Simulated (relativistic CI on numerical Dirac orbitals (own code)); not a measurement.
## Calculated levels, U31+

These numbers are calculated, not measured: Dirac-Coulomb-Breit CI, orbitals from a KLI potential per configuration, a model potential for QED, unscaled Slater integrals (own radial code, finite nucleus).

Configuration list (outside the closed core [Kr] 4d10): 4f14 5s, 4f14 5p, 4f13 5s2, 4f14 5d, 4f12 5s 5p2, 4f14 5f, 4f13 5s 5p, 4f13 5p2, 4f12 5s2 5p, 4f14 5g, 4f12 5s 5d2, 4f13 5p 5d, 4f13 5s 5d, 4f12 5s2 5d, 4f14 6s, 4f14 6p. Levels of other configurations are missing.

The lowest level is 4f14 5s 2S_1/2, with 100 % of that term; Hund's rules for 4f14 5s give 2S with J = 1/2, in agreement.

| No. | Configuration | Term | J | E (cm⁻¹) | % | Next component (%) | Landé g | jj configuration (%) |
| --- | --- | --- | --- | --- | --- | --- | --- | --- |
| 1 | 4f14 5s | 2S | 1/2 | 0 | 100 |  | 1.998 | 5s (100) |
| 2 | 4f14 5p | 2P° | 1/2 | 551946 | 100 |  | 0.662 | 5p1/2 (100) |
| 3 | 4f14 5p | 2P° | 3/2 | 1141437 | 100 |  | 1.331 | 5p3/2 (100) |
| 4 | 4f13 5s2 | 2F° | 7/2 | 1211229 | 99 |  | 1.138 | 4f7/2^7 (99) |
| 5 | 4f13 5s2 | 2F° | 5/2 | 1302427 | 99 |  | 0.851 | 4f5/2^5 4f7/2^8 (99) |
| 6 | 4f13 5s 5p | 4D | 7/2 | 1695917 | 34 | 26 4F | 1.193 | 4f7/2^7 5s 5p1/2 (100) |
| 7 | 4f13 5s 5p | 2G | 7/2 | 1734975 | 34 | 28 4D | 1.109 | 4f7/2^7 5s 5p1/2 (98) |
| 8 | 4f13 5s 5p | 2G | 9/2 | 1737002 | 38 | 36 4G | 1.187 | 4f7/2^7 5s 5p1/2 (99) |
| 9 | 4f13 5s 5p | 2D | 5/2 | 1741461 | 34 | 24 2F | 1.086 | 4f7/2^7 5s 5p1/2 (98) |
| 10 | 4f13 5s 5p | 4G | 5/2 | 1789181 | 57 | 18 2F | 0.761 | 4f5/2^5 4f7/2^8 5s 5p1/2 (99) |
| 11 | 4f13 5s 5p | 2G | 7/2 | 1830230 | 41 | 31 4G | 0.989 | 4f5/2^5 4f7/2^8 5s 5p1/2 (98) |
| 12 | 4f13 5s 5p | 2D | 5/2 | 1830353 | 32 | 23 2F | 1.003 | 4f5/2^5 4f7/2^8 5s 5p1/2 (98) |
| 13 | 4f13 5s 5p | 4F | 3/2 | 1836033 | 48 | 38 2D | 0.659 | 4f5/2^5 4f7/2^8 5s 5p1/2 (99) |
| 14 | 4f14 5d | 2D | 3/2 | 2001712 | 100 |  | 0.796 | 5d3/2 (100) |
| 15 | 4f14 5d | 2D | 5/2 | 2110904 | 100 |  | 1.198 | 5d5/2 (100) |
| 16 | 4f13 5s 5p | 4G | 11/2 | 2286660 | 100 |  | 1.269 | 4f7/2^7 5s 5p3/2 (100) |
| 17 | 4f13 5s 5p | 2D | 3/2 | 2298261 | 70 | 29 4D | 0.901 | 4f7/2^7 5s 5p3/2 (98) |
| 18 | 4f13 5s 5p | 4D | 5/2 | 2302651 | 40 | 30 2F | 1.151 | 4f7/2^7 5s 5p3/2 (98) |
| 19 | 4f13 5s 5p | 2F | 7/2 | 2309483 | 33 | 31 4F | 1.223 | 4f7/2^7 5s 5p3/2 (99) |
| 20 | 4f13 5s 5p | 4F | 9/2 | 2310438 | 57 | 25 2G | 1.245 | 4f7/2^7 5s 5p3/2 (100) |
| 21 | 4f13 5p2 | 2F° | 7/2 | 2326899 | 36 | 19 4F° | 1.140 | 4f7/2^7 5p1/2^2 (99) |
| 22 | 4f13 5s 5p | 4D | 1/2 | 2367404 | 100 |  | -0.011 | 4f5/2^5 4f7/2^8 5s 5p3/2 (100) |
| 23 | 4f13 5s 5p | 2G | 9/2 | 2381841 | 59 | 37 4G | 1.138 | 4f7/2^7 5s 5p3/2 (65) |
| 24 | 4f13 5s 5p | 4D | 3/2 | 2382728 | 55 | 28 4F | 0.906 | 4f5/2^5 4f7/2^8 5s 5p3/2 (98) |
| 25 | 4f13 5s 5p | 2D | 5/2 | 2384407 | 65 | 24 2F | 1.113 | 4f7/2^7 5s 5p3/2 (91) |
| 26 | 4f13 5s 5p | 2G | 9/2 | 2392960 | 78 | 13 4F | 1.141 | 4f5/2^5 4f7/2^8 5s 5p3/2 (65) |
| 27 | 4f13 5s 5p | 4F | 5/2 | 2400022 | 54 | 20 2D | 1.060 | 4f5/2^5 4f7/2^8 5s 5p3/2 (90) |
| 28 | 4f13 5s 5p | 2F | 7/2 | 2400956 | 49 | 27 4F | 1.130 | 4f5/2^5 4f7/2^8 5s 5p3/2 (50) |
| 29 | 4f13 5s 5p | 2F | 7/2 | 2403292 | 49 | 27 2G | 1.089 | 4f7/2^7 5s 5p3/2 (50) |
| 30 | 4f13 5p2 | 2F° | 5/2 | 2422332 | 40 | 30 4G° | 0.850 | 4f5/2^5 4f7/2^8 5p1/2^2 (99) |

Energies count from the lowest computed level; ° marks odd parity. Filled j subshells are mostly left out of the jj labels.

The mean weight of the leading LS term, summed over parents, in these 30 levels is 63 %, and that of the leading jj configuration (from the same eigenvectors) 93 %, so the LS labels are nominal.

At this charge energies of transitions that change n are usually good to better than 1 %, and those within a shell (Δn = 0) to a few per cent.

LS names give the leading component of a level, which can be under half, so a name can repeat, a term be missing and a line seem to break the LS rules.

Timing: the calculation behind this took 2.8 s of wall time on one thread (processor not recorded).
